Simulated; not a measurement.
Coulomb parameter of the 5f shell of the einsteinium ion Es3+ in the model configuration [Rn] 5f8.5 7s1.5, as a second difference U = [E(n + 0.5) + E(n - 0.5) - 2 E(n)] / (0.5)^2 with all orbitals relaxed. "Bare": the charge of the atom changes with n. "Screened": the 7s shell takes up the change at fixed total charge, which measures U(5f,5f) + U(7s,7s) - 2 U(5f,7s). Calculated with a radial shooting solver on a logarithmic mesh with Libxc functionals: Dirac Kohn-Sham, PBEsol, spin-unpolarised, spherical densities, finite nucleus; open shells are shared between the two j in proportion to 2j + 1; Fermi nuclear charge, rms radius 5.85 fm (estimated from 0.836 A^(1/3) + 0.57 fm).

case	configuration	E - E(n) (eV)
start	[Rn] 5f8.5 7s1.5	0.000
bare +0.5	[Rn] 5f9 7s1.5	-19.844
bare -0.5	[Rn] 5f8 7s1.5	23.957
screened +0.5	[Rn] 5f9 7s1	-7.644
screened -0.5	[Rn] 5f8 7s2	8.895

U(bare) = 16.454 eV, U(screened by 7s) = 5.001 eV.

Cost: 5 timed runs behind this took 0.26 to 0.29 s of wall time each (median 0.28 s), on one thread (processor not recorded).
